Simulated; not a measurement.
Consider the formal exchange of groups at the Se–Si bond: `CO[SiH](F)[SeH]` + `N[SiH2]C=O` → `N[SiH2]C(=O)[SeH]` + `CO[SiH2]F`.

Computed with an electronic-structure code on PBE0-D4/def2-TZVP structures; ΔE is electronic, products minus reactants. CBS: MP2 limit from def2 TZ/QZ plus the TZ coupled-cluster correction, frozen cores. Functionals use def2-TZVPP. B3LYP here is the variant with VWN-RPA as its local correlation; programs differ in this. For Se outer-core shells are correlated without core-valence functions, which leaves a few kJ/mol of doubt a bond. Scalar relativity is left out up to krypton. Each species was taken in one conformer, which may not be the lowest.

CCSD(T)/CBS gives +0.49 eV.

Task: Another level gave +0.44 eV. Which?
A. PBE0/def2-TZVPP
B. ωB97M-V/def2-TZVPP
C. B3LYP/def2-TZVPP
D. HF/def2-TZVPP

Result: A. PBE0 0.44, B3LYP 0.37, ωB97M-V 0.51, HF/def2-TZVPP 0.62 eV.

Largest T1 diagnostic among the species: 0.014.

In def2-TZVPP, CCSD(T) changes the Hartree–Fock value by −0.18 eV (the triples alone add −0.06 eV) and MP2 changes it by −0.20 eV. From PBE to PBE0 (25 % exact exchange), in def2-TZVPP and without D4, ΔE moves by +0.14 eV.

CCSD(T)/CBS has its own doubt, a few kJ/mol and more with outer-core shells, so smaller differences from it don't rank the levels.

Wall times of runs on species here (9 to 10 atoms): PBE0-D4/def2-TZVPP single point (4 runs), 2.4 to 3.1 s each; PBE0-D4/def2-TZVP vibrational analysis (3 runs), 1.9 to 2.1 min each. They ran on 2 to 4 threads of Arm Neoverse V1 or Intel Xeon Platinum 8488C (where recorded). Some hosts were shared, so the times are rough. The program was a development build.
